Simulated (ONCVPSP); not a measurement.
# Transferability test, ONCV potential for Mo

| Property | Result |
| --- | --- |
| Element | molybdenum |
| Generator | ONCVPSP 4.0.1 |
| Type | optimised norm-conserving Vanderbilt (ONCV) |
| Functional | LDA (Perdew-Wang 92) |
| Relativity | scalar-relativistic |
| Frozen core | [Ar] 3d10 |
| Valence charge | 14 |
| Reference configuration | 4s2 4p6 4d5 5s0.75 (charge +0.25) |
| Partial waves | 4s+5s: rc 2.10 bohr, ncon 4, nbas 8, qcut 6.1 1/bohr, 2 projectors; 4p: rc 1.90 bohr, ncon 5, nbas 8, qcut 6.9 1/bohr, 1 projector; 4d: rc 2.20 bohr, ncon 4, nbas 8, qcut 7.6 1/bohr, 1 projector |
| Local potential | polynomial inside 1.65 bohr (lpopt 5, dvloc0 4 Ha) |
| Core correction | Teter function, fcfact 4, rcfact 1.6 |

Energies are relative to the spin-unpolarised reference configuration 4s2 4p6 4d5 5s0.75; without spin polarisation the order of configurations can differ from experiment.

```csv
valence configuration,charge,ΔE all-electron (eV),error AE − PS (meV)
4s2 4p6 4d5 5s1,0,-1.253,+0.2
4s2 4p6 4d5 5s0,+1,5.925,-2.1
4s2 4p6 4d4 5s0,+2,21.626,-4.2
4s2 4p6 4d2 5s0,+4,88.289,+16
```

The ONCVPSP run behind this took 3.3 s of wall time on one thread (processor not recorded).
